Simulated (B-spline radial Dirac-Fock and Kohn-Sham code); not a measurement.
Model: multi-electron Dirac-Fock with separately optimised hole states, Breit and Lamb-shift corrections added in first order. Program: a B-spline atomic structure program. Free neutral atoms.

Question: Order these X-ray lines by photon energy, lowest first.
A. Rb Kβ2''
B. Ba Lγ2
C. Tm Lβ3
D. Ga Kα2
E. Fr Lβ3
F. Pa Lℓ

Answer: B (5790.3 eV), C (8237.8 eV), D (9223.8 eV), F (11358.3 eV), E (14976.7 eV), A (15184.5 eV).

Values without a named source are computed, but for edge energies of neutral atoms, which are taken from tables.
